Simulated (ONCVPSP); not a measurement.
Pseudopotential generation for Hg (Z = 80): ONCV, LDA (Perdew-Wang 92), scalar-relativistic.

ONCVPSP 4.0.1 input, shortened (lines: element, Z, core and valence counts, functional; n l f; lmax; l rc ep ncon nbas qcut; lloc lpopt rc5 dvloc0; l nproj debl; icmod fcfact rcfact), LDA (Perdew-Wang 92), scalar-relativistic:

```
  Hg 80.00   10    4  -001012      upf
    1    0    2.00
    2    0    2.00
    2    1    6.00
    3    0    2.00
    3    1    6.00
    3    2   10.00
    4    0    2.00
    4    1    6.00
    4    2   10.00
    4    3   14.00
    5    0    2.00
    5    1    6.00
    5    2   10.00
    6    0    2.00
    2
    0    1.55    0.00    4    7    9.20
    1    0.45    0.00    5    9   17.40
    2    1.70    0.00    4    8   10.60
    4    5    0.40    0.00
    0    2    3.20
    1    1    1.00
    2    2    3.30
    0    0.00    0.00
```

(1) Is a potential produced?

Results:

(1) No. ONCVPSP 4.0.1 stopped with "oncvpsp: lschvkbb ERROR 2 1 100": the bound-state solver with the separable projectors failed. The 5p radius of 0.45 bohr lies inside the outermost node of the all-electron wave at 0.51 bohr.

The ONCVPSP run behind this lasted 1.1 s of wall time on one thread (processor not recorded).
